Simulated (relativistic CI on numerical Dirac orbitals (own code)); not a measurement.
Calculated at this level of theory: Dirac-Coulomb-Breit CI, orbitals from a KLI potential per configuration, a model potential for QED, unscaled Slater integrals (own radial code, finite nucleus).

CI space (outside the closed core [Ar] 3d10): 4s²4p⁶4d⁸, 4s²4p⁶4d⁷4f, 4s²4p⁵4d⁹, 4s4p⁶4d⁹, 4s²4p⁵4d⁸4f, 4s4p⁶4d⁸4f, 4s²4p⁶4d⁷5s, 4s²4p⁶4d⁶4f5s, 4s²4p⁶4d⁷5p, 4s²4p⁵4d⁸5s, 4s²4p⁶4d⁷5f, 4p⁶4d⁹4f, 4s²4p⁶4d⁶5s5p, 4s4p⁶4d⁷4f5s, 4s²4p⁵4d⁸5d, 4s²4p⁶4d⁷6p, 4s4p⁶4d⁸5p, 4s²4p⁶4d⁷6f, 4p⁶4d⁹5p, 4s²4p⁵4d⁸5g, 4s²4p⁵4d⁸6s, 4s²4p⁶4d⁷7p, 4p⁶4d⁸4f5s, 4p⁶4d¹⁰, 4p⁵4d¹⁰4f, 4p⁶4d⁹5s, 4p⁵4d¹⁰5s, 4p⁵4d⁹4f5s. Double excitations out of closed p, d and f shells are left out; levels of such configurations are missing from the list, as are those of other unlisted configurations, and high levels can miss mixing partners. These lack a partner that the ground configuration has and come out too high: 4s²4p⁵4d⁸5d, 4s²4p⁵4d⁸5g, 4s²4p⁵4d⁸6s.

At this charge energies of transitions that change n are usually good to better than 1 %, and those within a shell (Δn = 0) to a few per cent.

Outline of the computed level scheme of Rn XLIII. Lowest level of each configuration: 4s²4p⁶4d⁸ ³F4 at 0.000 eV; 4s²4p⁶4d⁷4f ³G°4 at 249.549 eV; 4s²4p⁵4d⁹ ¹D°2 at 251.246 eV.

Some strong electric-dipole decays among the lowest 45 levels: 4s²4p⁶4d⁷4f ³H°5 → 4s²4p⁶4d⁸ ³F4 (1.9e+11 s⁻¹); 4s²4p⁶4d⁷4f ³D°3 → 4s²4p⁶4d⁸ ³F4 (1.8e+11 s⁻¹); 4s²4p⁶4d⁷4f ³P°1 → 4s²4p⁶4d⁸ ¹D2 (1.8e+11 s⁻¹); 4s²4p⁶4d⁷4f ³F°4 → 4s²4p⁶4d⁸ ³F4 (1.5e+11 s⁻¹); 4s²4p⁶4d⁷4f ³F°2 → 4s²4p⁶4d⁸ ¹D2 (1.4e+11 s⁻¹); 4s²4p⁶4d⁷4f ³G°3 → 4s²4p⁶4d⁸ ¹D2 (9.0e+10 s⁻¹); 4s²4p⁶4d⁷4f ³F°4 → 4s²4p⁶4d⁸ ³F4 (5.7e+10 s⁻¹); 4s²4p⁵4d⁹ ¹P°1 → 4s²4p⁶4d⁸ ¹D2 (4.7e+10 s⁻¹).

LS names give the leading component of a level, which can be under half, so a name can repeat, a term be missing and a line seem to break the LS rules.

Timing: the run behind this took 6.5 s (wall time) on one thread of Intel Xeon 6975P-C (Granite Rapids). The host was shared, so the time is rough.
